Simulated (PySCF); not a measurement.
Problem. Give a PBE0-D3(BJ)/def2-SVP geometry of `FC(F)(F)[Se][SiH3]`.

Solution. 
```
atom  x, y, z in Å
F1    -1.0355    1.3539    0.7062
C2    -1.4927    0.4720   -0.1762
F3    -2.6964    0.8630   -0.5696
F4    -1.6170   -0.6917    0.4548
Se5   -0.3347    0.3418   -1.7581
Si6    1.5118   -0.4655   -0.6570
H7     1.9960    0.5127    0.3571
H8     1.2152   -1.7737   -0.0096
H9     2.5104   -0.6299   -1.7507
```

Orientation and origin are arbitrary. Atoms count from 1 in this order. Si6 (SiH3 silicon) is distorted tetrahedral (angles from 103.0° to 110.9°).

Bonds between heavy atoms (Å): F1–C2 1.329, C2–F3 1.325, C2–F4 1.330, C2–Se5 1.965, Se5–Si6 2.296.

The calculation used PBE0-D3(BJ)/def2-SVP geometry optimisation, gas phase in PySCF 2.14.0.

Point group: near Cs, missed by 0.13 Å at most; the miss may be what the optimiser left on a soft mode. No PBE0-D3(BJ)/def2-SVP frequencies stand behind this structure, so it isn't proved a minimum.

Cost: the PBE0-D3(BJ)/def2-SVP geometry optimisation behind this (9 atoms in its input) needed 35 s on one thread of Arm Neoverse V1, with a peak memory of 0.51 GiB. The host was shared with other jobs.
